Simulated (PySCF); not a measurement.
An unknown is described by computed data only.

Elements present: C, H, O and Si. Monoisotopic mass: 104.0294 u.

- Rotational structure: rotational constants A, B, C: 4.217, 3.380, 2.056 GHz [PBE0-D3(BJ)/def2-SVP]
- UV, strongest line: among the 10 lowest singlet transitions: S9 at 8.01 eV (155 nm, f = 0.047) [TDDFT B3LYP/def2-SVPD]
- 13C NMR: chemical shifts (computed TMS as zero) by class: 70.9 (2 C), 38.1 (1 C) ppm [GIAO KT2/pcSseg-2]
- Dipole: 1.90 D [B3LYP/def2-SVPD]
- Triplet: lowest triplet excitation (Tamm–Dancoff): 6.74 eV [TDA B3LYP/def2-SVPD]
- NMR, other nuclei: isotropic shieldings of nuclei other than C and H, by class: 260 (2 O), 377 (1 Si) ppm [GIAO KT2/pcSseg-2]
- Polarisability: 66.0 au [B3LYP/def2-SVPD]
- Valence photoelectron: vertical ionisation energy: 9.91 eV [ΔSCF B3LYP/def2-SVPD]

Gas-phase values; electronic properties from PySCF, density fitting. Levels stand in brackets. The structure is a single PBE0-D3(BJ)/def2-SVP conformer in the gas phase; no vibrational or solvent corrections. Each NMR value is the plain mean over a class of atoms that symmetry, rotation or inversion makes alike.

Problem. Which formula fits the mass and the elements?

Solution. C3H8O2Si (calculated 104.0294). No other formula that holds each of these elements comes within 0.0003 u with a fitting electron parity and a possible valence count.

Problem. What is the compound? Reason from the data.

Solution. Numbering: `[CH2:1]1[CH2:2][O:3][SiH2:4][O:5][CH2:6]1`. Its formula, C3H8O2Si, gives 1 degree of unsaturation: 1 ring and 0 π bonds in the structure found. 3 carbons fall into 2 classes; from least to most shielded: ring sp3 carbon bound to oxygen [C2/C6] (70.9 ppm, 2 C), ring CH2 carbon [C1] (38.1 ppm). The other shieldings belong to: 260 ppm, silyl ether oxygen [O3/O5]; 377 ppm, oxygen-bound silicon [Si4]. The first electron is taken from the HOMO, whose largest Löwdin shares are 0.23 on each of 2 atoms of one kind (silyl ether oxygen), 0.12 on the oxygen-bound silicon and 0.11 on an Si–H hydrogen. The optimised geometry has point group Cs and is an asymmetric top. Structure: `C1CO[SiH2]OC1`. Computed isomers that give other values at the same levels: `O=C(O)CC[SiH3]` (rotational constant A: 6.093 GHz; this holds for the one conformer computed); `C=CC[SiH](O)O` (rotational constant A: 4.407 GHz; this holds for the one conformer computed); `COC[SiH2]C=O` (rotational constant A: 6.689 GHz; this holds for the one conformer computed). The assignments are read from this structure; whether some other isomer fits the data as well wasn't checked.

Wall times with 14 atoms in the input: PBE0-D3(BJ)/def2-SVP geometry optimisation (4 runs), 33 s to 2.4 min each; KT2/pcSseg-2 NMR shielding, 47 s; TDDFT B3LYP/def2-SVPD, 70 s. They ran on one thread of AMD EPYC 9R45 (where recorded). Each time covers all that its run computed. Some hosts were shared with other jobs.
